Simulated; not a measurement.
Starting geometry of a relaxation: [YF3]+ (intended: bonds Y1–F2, Y1–F3, Y1–F4), bond Y1-F4 stretched by 0.5 A.

```xyz
4

Y     -0.1055     0.0502    -0.0445
F     -1.6734    -0.9076     0.0085
F     -0.0883     1.7466    -0.7519
F      1.8671    -0.8893     0.7878
```
Charge +1, spin multiplicity 2.

### Question
Describe the outcome of relaxing it with PBE0/def2-TZVP with def2 ECPs, unrestricted.

### Answer
After 7 energy evaluations the energy has fallen by 6.37 kcal/mol and the intended bonds are there. The end point (C2v): not proven a minimum (small imaginary modes left: 34i cm⁻¹).

Final geometry:
```xyz
4

Y     -0.1168     0.0556    -0.0492
F     -1.7893    -0.8757    -0.0307
F     -0.1826     1.8148    -0.8015
F      2.0887    -0.9949     0.8813
```

Another start of this set ends 12.9 kcal/mol lower at this level (same bonds; that end against this one: F–Y 1.90/2.09 against 1.91/2.61 Å; sorted bond angles differing by up to 58°, perhaps another electronic state; Cs). At the end point <S²> = 0.75. Spin–orbit coupling is left out, which matters for heavy atoms. The multiplicity was held at 2; other spin states were not compared, and one may lie lower. Bonds are judged by distance (1.2 times the sum of covalent radii, 1.32 for bridging hydrogen, 1.5 where pieces are held stiffly; atoms across a flat four-ring of two O, N, S or halogen bridges, and doubly bridged s-block atoms, are not joined).
